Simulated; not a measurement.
Ideal-gas functions of AlH5O2Si, SMILES `O[SiH](O)[AlH2]` at 400 K and 1 bar, from a frequency run at PBE0-D4/def2-TZVP.

Molar mass 92.11 g/mol, point group Cs (symmetry number 1), electronic degeneracy 1, moments of inertia 81.635, 187.065, 238.37 u Å². Harmonic wavenumbers (cm⁻¹, unscaled): 59, 111, 174, 213, 285, 330, 392, 440, 539, 753, 757, 777, 836, 870, 907, 910, 1880, 1912, 2232, 3924, 3926.

Use S(trans) = R[1.5 ln M + 2.5 ln T − 1.1517]; rotational temperatures θ = 24.2544 K / I; S(rot) = R[ln(√π/σ · √(T³/θAθBθC)) + 1.5]; for each mode x = 1.438777 ν̃/T, S = R[x/(eˣ − 1) − ln(1 − e⁻ˣ)] and H = RT x/(eˣ − 1); 1 cm⁻¹ = 0.0119627 kJ/mol; R = 8.31446 J/(mol·K).

**Question.** By hand: the entropy, in J/(mol·K).

**Answer.** Translation 171.4. Rotation: θ = 0.2971, 0.1297, 0.1018 K, giving 115.0. Vibration, mode by mode: 21.22, 16.00, 12.35, 10.73, 8.46, 7.36, 6.11, 5.31, 4.00, 2.18, 2.16, 2.04, 1.72, 1.56, 1.40, 1.39, 0.07, 0.07, 0.02, 0.00, 0.00, in all 104.2. Electronic 0.0. Sum 390.6 J/(mol·K).

**Question.** By hand: H − E and G − E in kJ/mol, counted from the electronic energy.

**Answer.** Zero-point energy ½ × 22227 × 0.0119627 = 132.9; thermal vibration 21.7; translation, rotation and pV give 4 RT = 13.3. H − E = 167.9 kJ/mol, and G − E = 167.9 − 400 × 390.6/1000 = 11.7 kJ/mol.

Vibration gives 27 % of the entropy, 37.2 J/(mol·K) of it from the modes under 150 cm⁻¹: soft modes count most, and the harmonic formula is weakest for them. The sum counts one conformer and one mirror image; others add a mixing term.

Wall times of runs on this molecule (9 atoms): PBE0-D4/def2-TZVP relaxation, 25 s; PBE0-D4/def2-TZVP vibrational analysis, 1.8 min. They ran on 2 threads of AMD EPYC 7B13. The hosts were shared, and the program was a development build.
